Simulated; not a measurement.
Task: The table gives one normalised radial function P(r) = r R(r) of Es28+ in [Xe] 4f14 5d3 (r in bohr). Calculated with a radial shooting solver on a logarithmic mesh with Libxc functionals: scalar-relativistic Kohn-Sham, PBE, spin-unpolarised, spherical densities, point nucleus.

r,P
0.001905,0.0003
0.002481,0.0005
0.00323,0.0010
0.004207,0.0021
0.005477,0.0041
0.007132,0.0080
0.009213,0.0152
0.012,0.0291
0.01562,0.0545
0.02034,0.0988
0.02649,0.1716
0.03449,0.2808
0.04491,0.4237
0.05848,0.5706
0.07614,0.6476
0.09915,0.5424
0.1291,0.1697
0.1681,-0.4003
0.2189,-0.8521
0.285,-0.7630
0.3712,-0.0001
0.4833,0.9945
0.6293,1.4869
0.8195,1.1785
1.067,0.5379
1.389,0.1311
1.809,0.0146

Which n and l does it have? It may be an empty orbital.

Result: n = 5, l = 2: the number of nodes gives n - l - 1 = 2, the rise at small r (about r^(l+1), flatter next to the nucleus through relativity) gives l, and the extent must fit the shell. The curve is that of 5d. 5d: eigenvalue -799.81 eV, 2 radial nodes at r = 0.140, 0.371 bohr, <r> = 0.659 bohr, 90 % of the charge inside 0.933 bohr.

Run time: the calculation behind this took 0.16 s (wall time) on one thread (processor not recorded).
